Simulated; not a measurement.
Values are calculated unless marked as measured or tabulated.
Isoelectronic series with 7 electrons, each ion in its NIST ground configuration. Level of theory: Dirac Kohn-Sham, PBEsol, spin-unpolarised, spherical densities, finite nucleus; open shells are shared between the two j in proportion to 2j + 1; Fermi nuclear charge, rms radius of each element as measured or else 0.836 A^(1/3) + 0.57 fm (a radial shooting solver on a logarithmic mesh with Libxc functionals). Total energies (hartree) and mean radii <r> (bohr) (* marks an orbital that is empty in some or all of the ions):

\begin{tabular}{lrrrrrr}
ion & configuration & E (hartree) & 3p1/2* & 3s1/2* & 2p3/2 & 2p1/2 \\ \hline
Cr17+ & [He] 2s2 2p3 & -840.70581 & 0.6418 & 0.6669 & 0.2401 & 0.2376 \\
Ge25+ & [He] 2s2 2p3 & -1546.82572 & 0.4502 & 0.4733 & 0.1729 & 0.1697 \\
Zr33+ & [He] 2s2 2p3 & -2477.37925 & 0.3450 & 0.3652 & 0.1349 & 0.1310 \\
Cd41+ & [He] 2s2 2p3 & -3642.84502 & 0.2781 & 0.2958 & 0.1105 & 0.1058 \\
Ba49+ & [He] 2s2 2p3 & -5057.3148 & 0.2316 & 0.2471 & 0.09334 & 0.08787 \\
Gd57+ & [He] 2s2 2p3 & -6739.4387 & 0.1970 & 0.2109 & 0.08068 & 0.07438 \\
Hf65+ & [He] 2s2 2p3 & -8714.0155 & 0.1701 & 0.1827 & 0.07091 & 0.06373 \\
Hg73+ & [He] 2s2 2p3 & -11014.2333 & 0.1485 & 0.1599 & 0.06313 & 0.05503 \\
Ra81+ & [He] 2s2 2p3 & -13684.7999 & 0.1305 & 0.1410 & 0.05677 & 0.04768 \\
Cm89+ & [He] 2s2 2p3 & -16789.1190 & 0.1151 & 0.1248 & 0.05147 & 0.04130 \\
Rf97+ & [He] 2s2 2p3 & -20416.6797 & 0.1015 & 0.1107 & 0.04698 & 0.03561 \\
\end{tabular}

Run times: 11 timed runs behind this took 0.07 to 0.09 s of wall time each (median 0.08 s), on one thread (processor not recorded).
